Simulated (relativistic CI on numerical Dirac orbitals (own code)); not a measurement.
# Energy levels of Og⁶⁶⁺

Computed by Dirac-Coulomb-Breit CI, separate exchange-only KLI orbitals for each configuration, QED by a radiative potential, unscaled Slater integrals (own radial code, finite nucleus).

CI space (outside the closed core [Ar] 3d10): 4s²4p⁶4d¹⁰4f⁶, 4s²4p⁶4d⁹4f⁷, 4s²4p⁶4d¹⁰4f⁵5s, 4s²4p⁵4d¹⁰4f⁷, 4s²4p⁶4d¹⁰4f⁴5s², 4s²4p⁶4d¹⁰4f⁵5p, 4s²4p⁶4d¹⁰4f⁴5s5p, 4s²4p⁵4d¹⁰4f⁵5s², 4p⁶4d¹⁰4f⁸. Levels of other configurations are missing.

```csv
No.,Configuration,Term,J,E (eV),%,Lifetime (s),jj configuration (%)
41,4s²4p⁶4d¹⁰4f⁶,³G,5,137.851,24,3.98e-06,4f5/2^4 4f7/2^2 (97)
42,4s²4p⁶4d¹⁰4f⁶,³K,6,140.253,29,8.14e-06,4f5/2^4 4f7/2^2 (95)
43,4s²4p⁶4d¹⁰4f⁶,³P,1,142.601,37,1.18e-05,4f5/2^4 4f7/2^2 (94)
44,4s²4p⁶4d¹⁰4f⁶,³F,2,143.938,35,1.12e-05,4f5/2^4 4f7/2^2 (95)
45,4s²4p⁶4d¹⁰4f⁶,³F,3,148.399,25,8.59e-06,4f5/2^4 4f7/2^2 (94)
46,4s²4p⁶4d¹⁰4f⁶,³H,4,151.941,41,8.16e-06,4f5/2^4 4f7/2^2 (91)
47,4s²4p⁶4d¹⁰4f⁶,³H,6,155.171,40,6.26e-06,4f5/2^4 4f7/2^2 (96)
48,4s²4p⁶4d¹⁰4f⁶,³F,2,158.378,33,3.25e-06,4f5/2^4 4f7/2^2 (89)
49,4s²4p⁶4d¹⁰4f⁶,³F,4,158.895,33,7.82e-06,4f5/2^4 4f7/2^2 (94)
50,4s²4p⁶4d¹⁰4f⁶,⁷F,3,163.439,29,1.88e-07,4f5/2^3 4f7/2^3 (96)
51,4s²4p⁶4d¹⁰4f⁶,⁷F,1,164.002,42,1.45e-07,4f5/2^3 4f7/2^3 (96)
52,4s²4p⁶4d¹⁰4f⁶,⁷F,6,164.346,28,2.32e-07,4f5/2^3 4f7/2^3 (96)
53,4s²4p⁶4d¹⁰4f⁶,⁷F,4,166.475,38,2.58e-07,4f5/2^3 4f7/2^3 (92)
54,4s²4p⁶4d¹⁰4f⁶,⁷F,5,167.511,36,2.83e-07,4f5/2^3 4f7/2^3 (92)
55,4s²4p⁶4d¹⁰4f⁶,³O,10,168.576,40,5.70e-07,4f5/2^3 4f7/2^3 (99)
56,4s²4p⁶4d¹⁰4f⁶,⁵L,7,168.579,36,3.58e-07,4f5/2^3 4f7/2^3 (98)
57,4s²4p⁶4d¹⁰4f⁶,³D,2,169.162,23,1.75e-06,4f5/2^4 4f7/2^2 (78)
58,4s²4p⁶4d¹⁰4f⁶,⁵L,8,169.787,49,4.31e-07,4f5/2^3 4f7/2^3 (98)
59,4s²4p⁶4d¹⁰4f⁶,⁷F,2,169.921,21,2.60e-07,4f5/2^3 4f7/2^3 (83)
60,4s²4p⁶4d¹⁰4f⁶,⁵L,9,170.424,45,7.39e-07,4f5/2^3 4f7/2^3 (98)
61,4s²4p⁶4d¹⁰4f⁶,³O,11,171.681,61,1.36e-06,4f5/2^3 4f7/2^3 (100)
62,4s²4p⁶4d¹⁰4f⁶,¹Q,12,172.293,53,3.71e-02,4f5/2^3 4f7/2^3 (100)
63,4s²4p⁶4d¹⁰4f⁶,⁵H,3,172.500,31,3.12e-07,4f5/2^3 4f7/2^3 (97)
64,4s²4p⁶4d¹⁰4f⁶,⁵H,6,173.352,29,4.19e-07,4f5/2^3 4f7/2^3 (98)
65,4s²4p⁶4d¹⁰4f⁶,³I,5,173.471,24,2.94e-07,4f5/2^3 4f7/2^3 (98)
66,4s²4p⁶4d¹⁰4f⁶,⁵I,4,173.712,31,3.32e-07,4f5/2^3 4f7/2^3 (98)
67,4s²4p⁶4d¹⁰4f⁶,³P,0,174.060,32,2.82e-07,4f5/2^3 4f7/2^3 (88)
68,4s²4p⁶4d¹⁰4f⁶,⁵H,5,174.253,27,3.65e-07,4f5/2^3 4f7/2^3 (99)
69,4s²4p⁶4d¹⁰4f⁶,³M,8,174.342,35,6.37e-07,4f5/2^3 4f7/2^3 (98)
70,4s²4p⁶4d¹⁰4f⁶,³N,9,175.260,34,4.76e-07,4f5/2^3 4f7/2^3 (99)
```

Energies count from the lowest computed level; lifetimes are radiative, by E1, M1, E2, M2 decay to levels of this space only. Filled j subshells are mostly left out of the jj labels.

The mean weight of the leading LS term, summed over parents, in these 30 levels is 35 %, and that of the leading jj configuration (from the same eigenvectors) 95 %, so jj coupling describes them better and the LS labels are nominal.

At this charge energies of transitions that change n are usually good to better than 1 %, and those within a shell (Δn = 0) to a few per cent.

LS names give the leading component of a level, which can be under half, so a name can repeat, a term be missing and a line seem to break the LS rules.

The calculation behind this needed 14 s on one thread (processor not recorded).
